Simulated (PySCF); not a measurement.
**Correlation energy of At (astatine, neutral)**

[Xe] 4f14 5d10 6s2 6p4 6d1, one real determinant (an excited configuration). Calculation: PySCF 2.14, in aug-cc-pwCVTZ-DK3; the spin-free X2C one-electron Hamiltonian (Gaussian nucleus). Frozen: [Kr] 4d10 4f14; 25 electrons correlated.

MP2 pair energies summed by pair of shells (mhartree):

```
 pair   energy  share (%)
5d-5d  -286.04       38.0
5p-5d  -108.80       14.5
5d-6p   -96.73       12.9
5d-6s   -73.60        9.8
6s-6p   -34.57        4.6
6p-6p   -34.35        4.6
5p-5p   -31.03        4.1
5s-5d   -19.87        2.6
5s-5p   -14.07        1.9
5p-6s   -11.56        1.5
5p-6p   -10.70        1.4
6p-6d    -9.97        1.3
6s-6s    -7.02        0.9
5d-6d    -4.86        0.6
6s-6d    -3.49        0.5
5s-5s    -2.63        0.3
5s-6s    -1.21        0.2
5s-6p    -1.17        0.2
5p-6d    -0.37        0.0
5s-6d    -0.06        0.0
```

Total MP2 correlation energy: -752.11 mhartree.

Same-spin part -269.74 and opposite-spin part -482.37 mhartree; SCS-MP2 scales them by 1/3 and 6/5 to -668.76 mhartree.

The reference is one real determinant that mixes LS terms of this configuration.

Spin-orbit coupling is strong in this species, so the high-spin LS determinant is a model state.
